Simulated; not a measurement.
A set of 12 reactions (ligand exchange), with CCSD(T)/CBS values in kJ/mol:

```
                                                                                       reaction      ΔE
                                                    `S[SiH](S)Cl` + `BO` → `BO[SiH](S)Cl` + H₂S   -34.9
                                         `[SiH3][O][Ge][Cl]` + H₂S → `[SH][Ge][Cl]` + `O[SiH3]`    11.8
                                   `[CH3][GeH]([NH2])[SH]` + HCl → `[CH3][GeH]([SH])[Cl]` + NH₃   -74.5
                                 `[CH3][GeH]([NH2])[SH]` + NH₃ → `[CH3][GeH]([NH2])[NH2]` + H₂S    41.7
                    `CC[O][Zr]([OH])([F])[Cl]` + `N=C=O` → `O=C=[N][Zr]([OH])([F])[Cl]` + `CCO`    15.1
                               `O[SiH](O)N[SiH](O)Cl` + HCl → `O[Si@@H](Cl)N[Si@@H](O)Cl` + H₂O     7.1
                                                              `N=CBO` + `CCO` → `CCOBO` + `C=N`  -122.1
`[NH2][AlH][N]([SiH3])[SiH3]` + `O[SiH2][SiH3]` → `[NH2][AlH][O][SiH2][SiH3]` + `[SiH3]N[SiH3]`   -59.7
                                  `[F][GeH]([F])[Cl]` + `N=C=O` → `O=C=[N][GeH]([F])[Cl]` + H–F    10.3
                                                   `C/N=C/[SeH]` + H₂Se → `[SeH][SeH]` + `C=NC`   -26.1
                                               `[OH][Zn][CH2]Cl` + H–F → `[F][Zn][CH2]Cl` + H₂O   -35.2
                                               `C=N[SiH](C)Cl` + CH₃OH → `CO[SiH](C)Cl` + `C=N`   -54.4
```

Computed with an electronic-structure code on PBE0-D4/def2-TZVP structures; ΔE is electronic, products minus reactants. CCSD(T)/CBS adds triple-zeta CCSD(T) − MP2 to the extrapolated MP2 energy (def2 sets, frozen cores). This one scheme is used for every species. DFT in def2-TZVPP. B3LYP here is the variant with VWN-RPA as its local correlation; programs differ in this. Elements past krypton have def2 core potentials. For Ge, Se, Zr outer-core shells are correlated without core-valence functions, which leaves a few kJ/mol of doubt a bond. Scalar relativity is left out up to krypton. Each species was taken in one conformer, which may not be the lowest.

Q: Give the mean, mean absolute and largest difference (level minus CCSD(T)/CBS, kJ/mol) for: PBE-D4, r2SCAN-D4, PBE0-D4, B3LYP-D4, PBE, r2SCAN, PBE0, B3LYP, HF/def2-TZVPP, CCSD/def2-TZVPP, HF/def2-QZVPP, SCS-MP2/def2-QZVPP, MP2/CBS(def2), CCSD/CBS(def2). (Estimate.)

A: the program gave:
```
             level  mean  mean absolute  largest
            PBE-D4   3.1            6.9     17.0
         r2SCAN-D4   1.3            4.2     14.9
           PBE0-D4   0.9            4.7     11.2
          B3LYP-D4  -0.4            3.4      9.8
               PBE   2.8            7.0     16.8
            r2SCAN   1.2            4.3     16.4
              PBE0   0.7            5.2    -12.9
             B3LYP  -1.0            5.1     17.7
     HF/def2-TZVPP  -7.3           11.1    -21.2
   CCSD/def2-TZVPP  -0.2            3.6      6.9
     HF/def2-QZVPP  -7.6           12.0    -23.3
SCS-MP2/def2-QZVPP  -0.3            1.8      4.4
     MP2/CBS(def2)   0.4            2.9     -4.9
    CCSD/CBS(def2)  -1.3            1.8     -3.7
```

The largest T1 diagnostic in the set is 0.018, for `N=C=O` (customary mark 0.02).

CCSD(T)/CBS is a level of theory with its own doubt, and the functionals carry their triple-zeta basis error, so these figures describe this set and don't rank the functionals.

Wall-clock times of runs on species here (2 to 14 atoms): PBE-D4/def2-TZVPP single point (38 runs), 0.2 to 4.8 s each on 2 to 4 threads, plus one NVIDIA H100 GPU for 3 of the runs; B3LYP-D4/def2-TZVPP single point (38 runs), 0.25 to 12 s each on 2 to 4 threads, plus one NVIDIA H100 GPU for 3 of the runs; r2SCAN-D4/def2-TZVPP single point (38 runs), 0.45 to 10 s each on 2 to 4 threads, plus one NVIDIA H100 GPU for 3 of the runs; CCSD(T)/def2-TZVPP single point (35 runs), 0.25 s to 19 min each on 2 to 4 threads, plus one NVIDIA H100 GPU for 6 of the runs; MP2/def2-QZVPP single point (25 runs), 3.7 to 56 s each on 2 to 4 threads, plus one NVIDIA H100 GPU for 5 of the runs; PBE0-D4/def2-TZVP vibrational analysis (28 runs), 0.8 s to 3.6 min each on 2 to 4 threads, plus one NVIDIA H100 GPU for 3 of the runs. They ran on various AMD EPYC, Arm Neoverse and Intel Xeon processors (where recorded). Some hosts and some GPUs were shared, so the times are rough. The program was a development build.
